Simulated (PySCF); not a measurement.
A PySCF script (with the pyscf-properties extension) for the NMR shieldings of `CC#[C][Ge]([NH2])([GeH3])[GeH3]`, C$_{3}$H$_{11}$Ge$_{3}$N, on a GFN2-xTB geometry:

```python
import basis_set_exchange as bse
import numpy as np
from pyscf import gto, dft
from pyscf.prop import nmr

atoms = """
C     3.399055   -1.465695    0.189355
C     2.084579   -0.871031    0.073978
C     0.985453   -0.380771   -0.012977
Ge   -0.750384    0.427946   -0.204493
N    -0.824716    1.446055   -1.727982
Ge   -2.369531   -1.315807   -0.532002
Ge   -1.067067    1.977335    1.603746
H     3.886323   -1.118647    1.100319
H     4.010877   -1.185534   -0.668154
H     3.314559   -2.551702    0.224014
H    -0.218060    2.253943   -1.760251
H    -0.733078    0.951502   -2.604736
H    -2.084346   -2.158043   -1.744789
H    -2.459265   -2.303094    0.595702
H    -3.776981   -0.830895   -0.726893
H    -2.375451    2.714311    1.573819
H    -1.010092    1.358567    2.971482
H    -0.020632    3.057876    1.638206
"""
names = dict.fromkeys(["C", "Ge", "N", "H"], "pcSseg-1")
basis = {el: gto.basis.parse(bse.get_basis(n, elements=[el], fmt="nwchem")) for el, n in names.items()}
mol = gto.M(atom=atoms, basis=basis, charge=0, verbose=0)
mf = dft.RKS(mol, xc="PBE0")
mf.grids.level = 2
mf.grids.alignment = dft.numint.BLKSIZE   # the property module wants whole blocks of grid points
mf.conv_tol = 1e-9
mf.kernel()

calc = nmr.RKS(mf)   # GIAO
C = mf.mo_coeff
Co = C[:, mf.mo_occ > 0]
resp = mf.gen_response(singlet=True, hermi=2)
def vind(x):   # induced exchange potential for any number of trial vectors
    d = np.einsum("pi,xij,qj->xpq", C, 2 * x.reshape(-1, C.shape[1], Co.shape[1]), Co, optimize=True)
    return np.einsum("xpq,pi,qj->xij", resp(d - d.transpose(0, 2, 1)), C, Co, optimize=True).ravel()
mo1, _ = nmr.rhf.solve_mo1(calc, with_cphf=vind)
sigma = calc.kernel(mo1)
for i, s in enumerate(sigma):   # ppm
    w = np.linalg.eigvalsh((s + s.T) / 2)
    print("%2d %-2s iso %8.1f  s11 %8.1f  s22 %8.1f  s33 %8.1f" % (i, mol.atom_pure_symbol(i), w.mean(), *w))
```

Q: What are the results?

A: 
```
 0 C  iso    180.9  s11    172.1  s22    173.0  s33    197.6
 1 C  iso     74.1  s11    -19.0  s22    -10.5  s33    251.8
 2 C  iso     97.4  s11      3.2  s22     12.9  s33    276.1
 3 Ge iso   1422.7  s11   1343.9  s22   1372.2  s33   1552.0
 4 N  iso    250.5  s11    224.4  s22    258.5  s33    268.5
 5 Ge iso   1667.7  s11   1631.5  s22   1641.8  s33   1729.8
 6 Ge iso   1667.5  s11   1631.2  s22   1641.7  s33   1729.7
 7 H  iso     29.7  s11     24.3  s22     28.2  s33     36.6
 8 H  iso     29.7  s11     24.4  s22     28.0  s33     36.6
 9 H  iso     29.7  s11     24.3  s22     28.2  s33     36.6
10 H  iso     31.4  s11     22.7  s22     27.8  s33     43.6
11 H  iso     31.4  s11     22.7  s22     27.8  s33     43.6
12 H  iso     28.3  s11     21.3  s22     23.2  s33     40.4
13 H  iso     28.4  s11     21.5  s22     23.1  s33     40.6
14 H  iso     28.4  s11     21.2  s22     23.0  s33     41.0
15 H  iso     28.4  s11     21.2  s22     23.0  s33     41.0
16 H  iso     28.4  s11     21.5  s22     23.1  s33     40.6
17 H  iso     28.3  s11     21.3  s22     23.1  s33     40.4
```

These numbers come from an equivalent density-fitted implementation of the same equations, which agrees with the script to about 0.01 ppm for H and up to a few tenths of a ppm for heavy atoms, so last digits may differ.

Relativistic effects, spin–orbit coupling among them, are left out; they matter for Ge and for the light atoms bonded to it.

Size and cost of the density-fitted run: 246 basis functions, 82 s wall time on 1 thread of an Arm Neoverse V2, shared host; peak memory 1.2 GiB.
